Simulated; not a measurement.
Species: the cadmium ion Cd4+. Configuration: [Ar] 3d10 4s2 4p5 4d8 4f1 (not the ground configuration).

Method: scalar-relativistic Kohn-Sham, Wu-Cohen GGA, spin-polarised, spherical densities, finite nucleus; open shells are filled with parallel spins first (spin-orbit coupling, left out, can overturn this in heavy ions); Fermi nuclear charge, rms radius 4.6087 fm; computed with a radial shooting solver on a logarithmic mesh with Libxc functionals.

Energy parts (eV):
total: -151994.950
kinetic: 158162.080
electron-nucleus: -364767.018
Hartree: 58728.067
exchange-correlation: -4118.079

Orbitals (lengths in bohr, moments of r in powers of bohr; <r^-3> diverges for s and p1/2):
1s up: occ. 1; eigenvalue (eV) -26588.92; <r> 0.03040; <r^4> 4.067e-06; <r^2> 0.001250
1s down: occ. 1; eigenvalue (eV) -26588.64; <r> 0.03040; <r^4> 4.067e-06; <r^2> 0.001250
2s up: occ. 1; eigenvalue (eV) -4004.576; <r> 0.1317; <r^4> 0.0007176; <r^2> 0.02044
2s down: occ. 1; eigenvalue (eV) -4003.915; <r> 0.1317; <r^4> 0.0007174; <r^2> 0.02044
2p up: occ. 3; eigenvalue (eV) -3601.221; <r> 0.1148; <r^4> 0.0005146; <r^-3> 4069; <r^2> 0.01611
2p down: occ. 3; eigenvalue (eV) -3600.591; <r> 0.1148; <r^4> 0.0005145; <r^-3> 4069; <r^2> 0.01610
3s up: occ. 1; eigenvalue (eV) -799.6428; <r> 0.3583; <r^4> 0.03299; <r^2> 0.1468
3s down: occ. 1; eigenvalue (eV) -799.0622; <r> 0.3582; <r^4> 0.03293; <r^2> 0.1468
3p up: occ. 3; eigenvalue (eV) -667.2811; <r> 0.3570; <r^4> 0.03512; <r^-3> 737.1; <r^2> 0.1479
3p down: occ. 3; eigenvalue (eV) -666.6371; <r> 0.3569; <r^4> 0.03502; <r^-3> 737.0; <r^2> 0.1478
3d up: occ. 5; eigenvalue (eV) -459.9015; <r> 0.3344; <r^4> 0.03297; <r^-3> 101.0; <r^2> 0.1331
3d down: occ. 5; eigenvalue (eV) -459.1151; <r> 0.3343; <r^4> 0.03281; <r^-3> 101.1; <r^2> 0.1329
4s up: occ. 1; eigenvalue (eV) -169.1921; <r> 0.8646; <r^4> 1.053; <r^2> 0.8444
4s down: occ. 1; eigenvalue (eV) -165.9519; <r> 0.8643; <r^4> 1.054; <r^2> 0.8442
4p up: occ. 3; eigenvalue (eV) -129.3476; <r> 0.9321; <r^4> 1.493; <r^-3> 133.1; <r^2> 0.9895
4p down: occ. 2; eigenvalue (eV) -126.0978; <r> 0.9327; <r^4> 1.503; <r^-3> 133.3; <r^2> 0.9914
4d up: occ. 5; eigenvalue (eV) -70.7584; <r> 1.115; <r^4> 3.536; <r^-3> 13.10; <r^2> 1.449
4d down: occ. 3; eigenvalue (eV) -67.6504; <r> 1.120; <r^4> 3.644; <r^-3> 13.02; <r^2> 1.466
4f up: occ. 1; eigenvalue (eV) -21.5077; <r> 2.415; <r^4> 93.08; <r^-3> 0.4186; <r^2> 7.065

The highest occupied level is 4f up at -21.508 eV. The electron density at the nucleus is 1.636e+05 e/bohr^3 (large components only). The spin density at the nucleus is -2.585 e/bohr^3 (1s -0.875, 2s -0.799, 3s 0.364, 4s -1.275).

The run behind this took 0.27 s on one thread (processor not recorded).
